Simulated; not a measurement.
Computed with an electronic-structure code on PBE0-D4/def2-TZVP structures; ΔE is electronic, products minus reactants. CBS: MP2 limit from def2 TZ/QZ plus the TZ coupled-cluster correction, frozen cores. DFT in def2-TZVPP. For Br outer-core shells are correlated without core-valence functions, which leaves a few kJ/mol of doubt a bond. Scalar relativity is left out up to krypton. One conformer a species, not always the lowest.

`CCB(F)Br` + `CO[SiH](O)S` → `CCB(O)Br` + `CO[SiH](F)S`  (redistribution)

`CCB(F)Br`:

```xyz
10

C    -0.219    1.257   -0.016
C    -0.428   -0.227    0.264
B     0.694   -1.169   -0.258
F     1.756   -0.717   -0.891
Br    0.601   -3.079   -0.008
H    -0.151    1.453   -1.088
H     0.704    1.621    0.438
H    -1.043    1.854    0.379
H    -1.377   -0.580   -0.160
H    -0.538   -0.414    1.340
```

`CO[SiH](O)S`:

```xyz
11

C     1.683    0.446    0.109
O     0.335    0.565    0.509
Si   -0.817   -0.553    0.195
O    -2.188    0.035    0.859
S    -1.112   -0.913   -1.877
H     2.160   -0.426    0.569
H     1.765    0.358   -0.979
H     2.213    1.343    0.432
H    -0.422   -1.872    0.745
H    -2.067    0.681    1.558
H    -1.550    0.335   -2.119
```

`CCB(O)Br`:

```xyz
11

C    -0.545   -1.255    0.504
C    -0.237    0.238    0.443
B     0.469    0.758   -0.857
O     1.400    1.732   -0.883
Br   -0.014    0.050   -2.593
H    -1.065   -1.513    1.429
H    -1.174   -1.559   -0.334
H     0.369   -1.851    0.458
H     0.351    0.538    1.320
H    -1.177    0.803    0.519
H     1.623    2.058   -0.006
```

`CO[SiH](F)S`:

Cartesian coordinates in Å:
```
C -0.730 -1.309 -0.668
O 0.009 -0.585 0.299
Si 0.131 1.033 0.338
F 0.572 1.527 -1.115
S 1.539 1.562 1.816
H -0.618 -2.371 -0.448
H -1.794 -1.053 -0.625
H -0.358 -1.113 -1.677
H -1.145 1.716 0.636
H 2.394 0.593 1.445
```

| level | ΔE (kJ/mol) |
| --- | --- |
| ωB97X-V | -27.9 |
| MP2/def2-QZVPP | -31.5 |

Question: What does CCSD(T)/CBS give? (Best estimate.)

Answer: the program gave: -30.7 kJ/mol. The listed levels differ from it by 2.8, -0.8 kJ/mol.

Largest T1 diagnostic among the species: 0.012.

In def2-TZVPP, CCSD(T) changes the Hartree–Fock value by −4.1 kJ/mol (the triples alone add −0.3 kJ/mol) and MP2 changes it by −5.2 kJ/mol.

CCSD(T)/CBS has its own doubt, a few kJ/mol and more with outer-core shells, so smaller differences from it don't rank the levels.

Wall-clock times of runs on species here (10 to 11 atoms): PBE0-D4/def2-TZVPP single point (4 runs), 2.4 to 3.6 s each; wB97X-V/def2-TZVPP single point (4 runs), 6.5 to 9 s each; MP2/def2-QZVPP single point (4 runs), 18 to 25 s each; PBE0-D4/def2-TZVP relaxation (4 runs), 22 s to 2.1 min each; PBE0-D4/def2-TZVP vibrational analysis (3 runs), 2 to 2.5 min each; CCSD(T)/def2-TZVPP single point (4 runs), 95 s to 3.7 min each. They ran on 4 threads of various Arm Neoverse and Intel Xeon processors. The hosts were shared, so the times are rough. The program was a development build.
